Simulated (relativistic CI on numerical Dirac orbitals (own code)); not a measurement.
**One change at a time: Sg⁷¹⁺**

Base calculation: Dirac-Coulomb-Breit CI, orbitals from a KLI potential per configuration, model QED, unscaled Slater integrals.

Configuration list (outside the closed core [Ar] 3d10): 4s2.4p5, 4s2.4p4.4d, 4s.4p6, 4s2.4p4.4f, 4s.4p5.4d, 4s.4p5.4f, 4s2.4p3.4d.4f, 4s.4p4.4d2, 4p6.4d, 4p6.4f, 4p5.4d2, 4p4.4d3, 4p4.4d2.4f. Double excitations out of closed p, d and f shells are left out; levels of such configurations are missing from the list, as are those of other unlisted configurations, and high levels can miss mixing partners.

Variants: (1) Breit term removed. Shifts of the energy above 4s2.4p5 2P°_3/2, in eV, for the lowest level and the first level of each name with at least 55 % of one term (blank where a level changes its place among those of its configuration and J or its character, or is not in the variant):

| Level | Base | Δ(1) |
| --- | --- | --- |
| 4s2.4p5 2P°_3/2 | 0.000 | 0.000 |
| 4s2.4p4.4d 2D_3/2 | 290.587 | +1.118 |
| 4s2.4p4.4d 4F_9/2 | 396.559 | +3.645 |
| 4s2.4p4.4d 2P_1/2 | 404.349 | +3.311 |
| 4s2.4p4.4d 2D_5/2 | 418.796 | +3.172 |
| 4s2.4p5 2P°_1/2 | 673.822 | +6.452 |
| 4s2.4p4.4f 4D°_1/2 | 725.852 | +4.400 |
| 4s2.4p4.4f 4G°_11/2 | 762.072 | +6.201 |
| 4s2.4p4.4f 2F°_7/2 | 771.382 | +5.806 |
| 4s.4p6 2S_1/2 | 879.746 | +2.447 |
| 4s2.4p4.4d 4D_1/2 | 933.297 | +7.713 |
| 4s2.4p4.4d 2G_7/2 | 947.745 | +8.270 |

At this charge energies of transitions that change n are usually good to better than 1 %, and those within a shell (Δn = 0) to a few per cent.

Ionisation energy from the two ground configurations alone: base 5493.04 eV; Breit term removed 5500.01 eV. The NIST ASD value (theoretical) is 5490 eV.

LS names give the leading component of a level, which can be under half, so a name can repeat, a term be missing and a line seem to break the LS rules.

Run times: of two timed runs behind this, the shorter needed 1.4 s of wall time and the longer 1.6 s, on one thread of Arm Neoverse V1. The hosts were shared, so the times are rough.
